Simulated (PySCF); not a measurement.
A mixed set of molecules.

All values: wB97X-D/def2-SVPD (PySCF) at PBE0-D3(BJ)/def2-SVP geometries, gas phase, one conformer each. Core orbitals are frozen in the response; Δα² is half the sum of the squared differences of the principal polarisabilities.

Question: Rank by vertical ionisation energy (ΔSCF), highest first.
A. `C=C(C)[SiH2]N[SiH3]`
B. `CP(C)c1ccccn1`
C. `COC(=O)c1ccco1`

Answer: A (9.35 eV), C (9.10 eV), B (8.18 eV).

Question: Rank by mean static polarisability, highest first.
A. `C1[SiH2]CC=C1`
B. `COC(=O)c1ccco1`
C. `[C@@H]1(B(F)F)C=C[C@H](C1)F`
D. `CP(C)c1ccccn1`
E. `O=C(F)c1cccs1`
F. `C=C(C)[SiH2]N[SiH3]`

Answer: D (17.14 Å³), F (14.53 Å³), B (12.08 Å³), E (11.62 Å³), A (10.60 Å³), C (10.10 Å³).

Question: Rank by HOMO–LUMO gap, highest first.
A. `FB(F)[C@@H]1C=C[C@@H](F)C1`
B. `COC(=O)c1ccco1`
C. `O=C(F)C1=CC=CS1`
D. `C=C(C)[SiH2]N[SiH3]`
E. `C1C[SiH2]CC=1`

Answer: E (11.07 eV), D (10.88 eV), A (10.67 eV), B (9.36 eV), C (9.04 eV).

All values together:

```tsv
SMILES	formula	μ (D)	HOMO (eV)	LUMO (eV)	α (Å³)	Δα (Å³)	electrons	α per electron (Å³)	ΔSCF removal energy (eV)
C1=CC[SiH2]C1	C4H8Si	0.34	-8.91	2.16	10.60	3.06	46	0.230	9.16
COC(=O)c1ccco1	C6H6O3	1.89	-8.91	0.45	12.08	7.75	66	0.183	9.10
C=C(C)[SiH2]N[SiH3]	C3H11NSi2	0.90	-9.26	1.62	14.53	4.00	64	0.227	9.35
N[Si@@H]([SiH3])C1CC1	C3H11NSi2	1.16	-9.30	1.70	14.73	3.52	64	0.230	9.42
FB(F)[C@@H]1C=C[C@@H](F)C1	C5H6BF3	1.26	-9.53	1.15	10.10	2.86	68	0.148	–
CP(C)c1ccccn1	C7H10NP	2.03	-8.10	0.82	17.14	8.48	74	0.232	8.18
O=C(F)c1cccs1	C5H3FOS	4.33	-9.53	-0.49	11.62	7.09	66	0.176	–
```

Conformers: `[CH3:1][O:2][C:3](=[O:4])[c:5]1[cH:6][cH:7][cH:8][o:9]1` with C1–O2–C3–O4 -1°, O2–C3–C5–C6 -179°; `[CH2:1]=[C:2]([CH3:3])[SiH2:4][NH:5][SiH3:6]` with C1–C2–Si4–N5 -2°, C2–Si4–N5–Si6 -83°; `[NH2:1][Si@@H:2]([SiH3:3])[CH:4]1[CH2:5][CH2:6]1` with H–N1–Si2–Si3 27° and 166°, N1–Si2–C4–C5 -47°; `[F:1][B:2]([F:3])[C@@H:4]1[CH:5]=[CH:6][C@@H:7]([F:8])[CH2:9]1` with F1–B2–C4–C5 99°, B2–C4–C5–C6 -104°, C5–C6–C7–F8 -135°, C6–C7–C9–C4 23°, B2–C4–C9–C7 90°; `[CH3:1][P:2]([CH3:3])[c:4]1[cH:5][cH:6][cH:7][cH:8][n:9]1` with C1–P2–C4–C5 -71°; `[O:1]=[C:2]([F:3])[c:4]1[cH:5][cH:6][cH:7][s:8]1` with O1–C2–C4–C5 179°.

A dash marks a removal energy that wasn't run or isn't settled.

Question: By how much does the ΔSCF value exceed −ε(HOMO) over the species that have both?

Answer: By 0.08 to 0.25 eV, 0.15 eV on average, over 5 species.

Timing: 7 timed runs behind this (TDDFT wB97X-D/def2-SVPD; inputs of 11 to 19 atoms) took 39 s to 6.9 min of wall time each (median 1.8 min), on one thread of Arm Neoverse V1 or Intel Xeon Platinum 8259CL (where recorded). Some hosts were shared, so the times are rough.
